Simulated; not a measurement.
Results of a calculation; reference values are marked as such.
Task: These are the eigenvalues of the occupied orbitals of an atom or ion with whole-number occupations (Ry). Level of theory: non-relativistic Kohn-Sham, PBE, spin-polarised, spherical densities, point nucleus (a radial shooting solver on a logarithmic mesh with Libxc functionals).

| orbital | eigenvalue |
|---|---|
| 1s up | -6261.924 |
| 1s down | -6261.922 |
| 2s up | -1067.231 |
| 2s down | -1067.231 |
| 2p up | -1029.387 |
| 2p down | -1029.385 |
| 3s up | -261.2426 |
| 3s down | -261.2416 |
| 3p up | -243.0809 |
| 3p down | -243.0796 |
| 3d up | -209.1739 |
| 3d down | -209.1727 |
| 4s up | -62.75908 |
| 4s down | -62.75707 |
| 4p up | -54.65696 |
| 4p down | -54.65478 |
| 4d up | -39.64859 |
| 4d down | -39.64627 |
| 4f up | -19.14831 |
| 4f down | -19.14583 |
| 5s up | -13.93328 |
| 5s down | -13.92702 |
| 5p up | -11.07165 |
| 5p down | -11.06464 |
| 5d up | -6.28028 |
| 5d down | -6.26702 |
| 6s up | -3.81683 |
| 6s down | -3.74575 |
| 6p up | -3.06715 |

Which element is it, and in what charge state? The configuration may be excited. Open shells, if any, are filled with parallel spins first.

Result: Z = 85, astatine, charge +4: At4+ in [Hg] 6p1. The list shows which subshells hold electrons but not how many an open one holds; the 1s level, -3131 hartree, gives Z - s = 79.1 by -(Z - s)^2/2, which with screening narrows Z to a few neighbours, and the depths of the outer levels then fix element, charge and occupations together.

Run time: the run behind this took 0.27 s on one thread (processor not recorded).
